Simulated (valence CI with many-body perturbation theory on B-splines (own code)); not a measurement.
# Ds LXXIX: electric-dipole lines

Level of theory: configuration interaction combined with many-body perturbation theory (CI+MBPT): four valence electrons over a frozen Dirac-Fock core [Ar] 3d10, radial functions for each j: 11 s, 11 p, 10 d, 8 f, 5 g, 2 h, with the one-electron correlation potential Σ1, the two-electron term Σ2, the three-electron term Σ3, Breit, model QED; selected CI, second order for the rest, scaled by the run's own slope (own B-spline code, finite nucleus).

The last digits are not significant, and no measured levels were compared; by estimate large intervals hold to a few tenths of a per cent, small ones and those within an open d or f shell to about a per cent. Among the levels kept, up to 590 cm⁻¹ of a level comes from second order outside the variational space, and about a tenth of that is noise between levels of different J, which matters for small intervals.

Lines 151 to 200 of 573 in falling wavelength, among levels below 211.54 Ry, chosen from the strongest by gf and those to the six lowest levels. Wavelengths and rates use the calculated energies. Electric multipoles are in the length gauge with retardation, E1 and E2 with the static RPA response of the core. Weak lines are less certain than strong ones. Lines between different terms over intervals too small for the method are left out, as are lines whose strength nearly cancels. Where a level lies close to another of its J and parity, the split of strength between their lines is uncertain. The highest levels of a list are the least certain.

Levels are named by their leading jj configuration (3d3/2^4 stands for four electrons in 3d with j = 3/2), which in mixed levels can hold well under half, so a name can repeat and another be missing. Letters in brackets count levels of one name in rising energy.

```tsv
λ vac (nm)	Upper	Lower	A (s⁻¹)	S (a.u.) with core polarisation	S without
2.870	(4s 4p1/2 4d5/2^2) J=4 [a]	(4s 4p1/2 4p3/2 4d5/2) J=3 [c]	5.01e+11	5.26e-02	5.46e-02
2.861	(4s 4p1/2 4d3/2 4d5/2) J=3 [c]	(4s 4p1/2 4p3/2 4d3/2) J=2 [d]	1.40e+11	1.14e-02	1.18e-02
2.854	(4s 4p1/2 4d5/2^2) J=3 [a]	(4s 4p1/2 4p3/2 4d5/2) J=2 [c]	7.15e+11	5.74e-02	5.96e-02
2.852	(4s 4p1/2 4d5/2^2) J=2 [a]	(4s 4p1/2 4p3/2 4d5/2) J=1 [b]	3.63e+11	2.08e-02	2.16e-02
2.850	(4s 4p1/2 4d3/2 4d5/2) J=3 [b]	(4s 4p1/2 4p3/2 4d3/2) J=3 [c]	3.73e+11	2.99e-02	3.10e-02
2.847	(4s 4p1/2 4d3/2 4d5/2) J=4 [a]	(4s 4p1/2 4p3/2 4d3/2) J=4	1.63e+11	1.68e-02	1.74e-02
2.842	(4s 4p1/2 4d3/2 4d5/2) J=4 [b]	(4s 4p1/2 4p3/2 4d3/2) J=3 [b]	2.70e+11	2.76e-02	2.86e-02
2.841	(4s 4p1/2 4p3/2 4d5/2) J=2 [b]	(4s 4p1/2 4p3/2^2) J=2 [b]	7.09e+11	4.01e-02	4.17e-02
2.834	(4s 4p1/2 4p3/2 4d5/2) J=2 [b]	(4s 4p1/2 4p3/2^2) J=1 [a]	2.09e+11	1.18e-02	1.22e-02
2.831	(4p1/2^2 4d3/2 4d5/2) J=3	(4p1/2^2 4p3/2 4d3/2) J=3	4.09e+11	3.20e-02	3.32e-02
2.823	(4p1/2^2 4d3/2 4d5/2) J=4	(4p1/2^2 4p3/2 4d3/2) J=3	2.48e+11	2.48e-02	2.57e-02
2.821	(4s^2 4d3/2 4f7/2) J=2	(4s 4p1/2 4p3/2 4d5/2) J=3 [d]	1.98e+11	1.10e-02	1.14e-02
2.818	(4s 4p1/2 4d5/2^2) J=1 [a]	(4s 4p1/2 4p3/2 4d5/2) J=2 [d]	5.78e+11	1.91e-02	1.99e-02
2.817	(4s 4p1/2 4d5/2^2) J=4 [b]	(4s 4p1/2 4p3/2 4d5/2) J=3 [d]	2.85e+12	2.83e-01	2.94e-01
2.816	(4s 4p1/2 4d5/2^2) J=3 [b]	(4s 4p1/2 4p3/2 4d5/2) J=2 [d]	2.96e+12	2.29e-01	2.38e-01
2.813	(4s 4p1/2 4d3/2 4d5/2) J=2 [d]	(4s 4p1/2 4p3/2 4d3/2) J=2 [d]	5.07e+11	2.79e-02	2.89e-02
2.812	(4s 4p1/2 4d3/2 4d5/2) J=3 [b]	(4s 4p1/2 4p3/2 4d3/2) J=3 [b]	1.52e+11	1.16e-02	1.21e-02
2.811	(4s 4p1/2 4d5/2^2) J=5	(4s 4p1/2 4p3/2 4d5/2) J=4 [c]	1.66e+12	2.00e-01	2.07e-01
2.809	(4s^2 4d3/2 4f7/2) J=2	(4s 4p1/2 4p3/2 4d5/2) J=2 [c]	3.38e+11	1.85e-02	1.92e-02
2.803	(4s 4p1/2 4d5/2^2) J=2 [b]	(4s 4p1/2 4p3/2 4d5/2) J=3 [d]	3.23e+11	1.75e-02	1.82e-02
2.798	(4s 4p1/2 4d5/2^2) J=3 [b]	(4s 4p1/2 4p3/2 4d5/2) J=3 [d]	3.67e+11	2.78e-02	2.89e-02
2.795	(4s 4p1/2 4d5/2^2) J=4 [a]	(4s 4p1/2 4p3/2 4d5/2) J=3 [b]	7.32e+11	7.09e-02	7.36e-02
2.795	(4s^2 4d3/2 4d5/2) J=3	(4s^2 4p3/2 4d3/2) J=3	5.52e+11	4.16e-02	4.32e-02
2.793	(4s 4p1/2 4p3/2 4d5/2) J=1 [b]	(4s 4p1/2 4p3/2^2) J=1 [b]	4.00e+11	1.29e-02	1.34e-02
2.792	(4s 4p1/2 4d5/2^2) J=2 [b]	(4s 4p1/2 4p3/2 4d5/2) J=2 [c]	5.19e+11	2.79e-02	2.90e-02
2.789	(4s^2 4d5/2^2) J=2	(4s^2 4p3/2 4d5/2) J=1	1.35e+12	7.23e-02	7.51e-02
2.787	(4s 4p1/2 4d5/2^2) J=3 [b]	(4s 4p1/2 4p3/2 4d5/2) J=2 [c]	1.67e+11	1.25e-02	1.30e-02
2.785	(4s 4p1/2 4d3/2 4d5/2) J=1 [b]	(4s 4p1/2 4p3/2 4d3/2) J=1 [c]	3.56e+11	1.14e-02	1.18e-02
2.781	(4s 4p1/2 4d3/2 4d5/2) J=3 [b]	(4s 4p1/2 4p3/2 4d3/2) J=2 [b]	4.27e+11	3.18e-02	3.30e-02
2.781	(4p1/2^2 4d3/2 4d5/2) J=2	(4p1/2^2 4p3/2 4d3/2) J=1	4.17e+11	2.21e-02	2.30e-02
2.778	(4s 4p1/2 4d5/2^2) J=2 [b]	(4s 4p1/2 4p3/2 4d5/2) J=1 [c]	3.16e+11	1.67e-02	1.74e-02
2.777	(4s 4p1/2 4d5/2^2) J=1 [a]	(4s 4p1/2 4p3/2 4d5/2) J=0	7.42e+11	2.35e-02	2.44e-02
2.774	(4s^2 4d5/2^2) J=4	(4s^2 4p3/2 4d5/2) J=3	3.68e+12	3.49e-01	3.62e-01
2.774	(4s 4p1/2 4d5/2^2) J=1 [a]	(4s 4p1/2 4p3/2 4d5/2) J=1 [c]	1.24e+12	3.91e-02	4.06e-02
2.774	(4s 4p1/2 4d3/2 4d5/2) J=5	(4s 4p1/2 4p3/2 4d3/2) J=4	2.35e+11	2.72e-02	2.83e-02
2.772	(4p1/2^2 4p3/2 4d5/2) J=2	(4p1/2^2 4p3/2^2) J=2	1.12e+12	5.89e-02	6.12e-02
2.767	(4s 4p1/2 4d3/2 4d5/2) J=3 [a]	(4s 4p1/2 4p3/2 4d3/2) J=3 [a]	5.24e+11	3.84e-02	3.98e-02
2.766	(4s 4p1/2 4p3/2 4d5/2) J=1 [a]	(4s 4p1/2 4p3/2^2) J=0	6.96e+11	2.18e-02	2.27e-02
2.764	(4s 4p1/2^2 4d5/2) J=2	(4s 4p1/2^2 4p3/2) J=1	1.63e+12	8.47e-02	8.79e-02
2.761	(4s 4p1/2 4d3/2 4d5/2) J=1 [b]	(4s 4p1/2 4p3/2 4d3/2) J=1 [b]	8.88e+11	2.77e-02	2.87e-02
2.759	(4s 4p1/2 4d5/2^2) J=3 [a]	(4s 4p1/2 4p3/2 4d5/2) J=4 [c]	2.58e+11	1.87e-02	1.95e-02
2.759	(4s 4p1/2 4d5/2^2) J=2 [a]	(4s 4p1/2 4p3/2 4d5/2) J=1 [a]	6.70e+11	3.47e-02	3.60e-02
2.756	(4s 4p1/2 4p3/2 4f5/2) J=3 [b]	(4s 4p1/2 4p3/2 4d3/2) J=3 [b]	3.54e+11	2.56e-02	2.66e-02
2.753	(4p1/2^2 4d3/2 4d5/2) J=3	(4p1/2^2 4p3/2 4d3/2) J=2	5.89e+11	4.25e-02	4.41e-02
2.751	(4s^2 4p3/2 4d5/2) J=2	(4s^2 4p3/2^2) J=2	1.38e+12	7.12e-02	7.39e-02
2.751	(4s 4p1/2 4d3/2 4d5/2) J=4 [a]	(4s 4p1/2 4p3/2 4d3/2) J=3 [a]	3.26e+11	3.01e-02	3.13e-02
2.750	(4s 4p1/2 4p3/2 4f5/2) J=2 [b]	(4s 4p1/2 4p3/2 4d3/2) J=2 [c]	5.53e+11	2.84e-02	2.94e-02
2.750	(4s 4p1/2 4d5/2^2) J=4 [a]	(4s 4p1/2 4p3/2 4d5/2) J=3 [a]	2.19e+12	2.02e-01	2.10e-01
2.749	(4s^2 4d5/2^2) J=2	(4s^2 4p3/2 4d5/2) J=3	5.27e+11	2.70e-02	2.81e-02
2.747	(4s 4p1/2 4d3/2 4d5/2) J=1 [c]	(4s 4p1/2 4p3/2 4d3/2) J=1 [d]	1.17e+12	3.59e-02	3.73e-02
```

Timing: the run behind this took 2.2 min on one thread of Arm Neoverse V2. The host was shared, so the time is rough.
